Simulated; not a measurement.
Cartesian coordinates in Å:
```
C 0.829 0.559 0.396
O 0.770 -0.760 -0.108
Sb -0.862 -1.465 -0.871
F -2.008 -1.089 0.624
H 0.200 0.677 1.283
H 1.866 0.765 0.670
H 0.512 1.293 -0.356
H -1.307 0.021 -1.638
```

Charge 0, multiplicity 1. Sb: def2 effective core potential.

Task: List the PBE/def2-TZVPP orbital energies in eV. (Estimate.)

Result: The calculation gave: Occupied: -658.95, -510.49, -270.08, -150.55, -103.51, -103.45, -103.29, -34.07, -33.88, -33.74, -33.74, -33.65, -27.97, -24.96, -16.84, -14.27, -11.25, -10.98, -10.86, -9.82, -9.18, -8.98, -7.29, -6.92, -6.67. Lowest empty: -2.04, -1.60, 0.08, 1.17, 2.03, 2.37, 2.75, 2.93.
